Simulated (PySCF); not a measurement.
These 2 structures share the formula C5H10P2Se. Level of theory: PBE0-D3(BJ)/def2-SVP geometry optimisation, gas phase (PySCF 2.14.0). Energies are electronic, without zero-point or thermal terms, for one conformer each. No frequencies were run at this level. Point groups hold within 0.08 Å.

Question: Order them by energy at this level, lowest first, and give relative energies in kcal/mol.
A. `[CH2:1]=[CH:2][P:3](=[Se:4])([CH:5]=[CH2:6])[CH2:7][PH2:8]` with C1–C2–P3–Se4 111°, C2–P3–C5–C6 123°, C2–P3–C7–P8 172°, P3–C7–P8–H 155° and 60°
B. `[CH3:1][C:2]1=[CH:3][CH2:4][P@:5]([PH2:6])(=[Se:7])[CH2:8]1` with C4–P5–P6–H -87° and 180°, C2–C3–C4–P5 -17°, C3–C4–P5–P6 -80°, C4–P5–C8–C2 -22°, C1–C2–C8–P5 -163°

Answer: B (0.0), A (37.0).

```csv
SMILES,E (Eh),E rel (kcal/mol),dipole (D),point group,"A, B, C (MHz)"
CC1=CC[P@](P)(=[Se])C1,-3279.42763,0.0,4.09,C1,"1581, 601.6, 522.3"
C=CP(=[Se])(C=C)CP,-3279.36863,37.0,4.13,C1,"954.4, 828.4, 634.0"
```

Q: How do the relative energies change in single points at PBE0/pcSseg-1 (no added dispersion term) on the same geometries?

A: 
```csv
SMILES,PBE0-D3(BJ)/def2-SVP (kcal/mol),PBE0/pcSseg-1 (kcal/mol),shift
CC1=CC[P@](P)(=[Se])C1,0.0,0.0,0.0
C=CP(=[Se])(C=C)CP,37.0,34.4,-2.6
```

Each column counts from its own lowest isomer. The order is unchanged; the largest shift is 2.6 kcal/mol.

Wall time of the runs with 18 atoms in the input: PBE0/pcSseg-1 NMR shielding (2 runs), 56 to 84 s each; PBE0-D3(BJ)/def2-SVP geometry optimisation (2 runs), 3.5 to 9.9 min each. They ran on one thread of AMD EPYC 7R43 or Arm Neoverse N1. Each time covers all that its run computed. The hosts were shared with other jobs, which can slow a run.
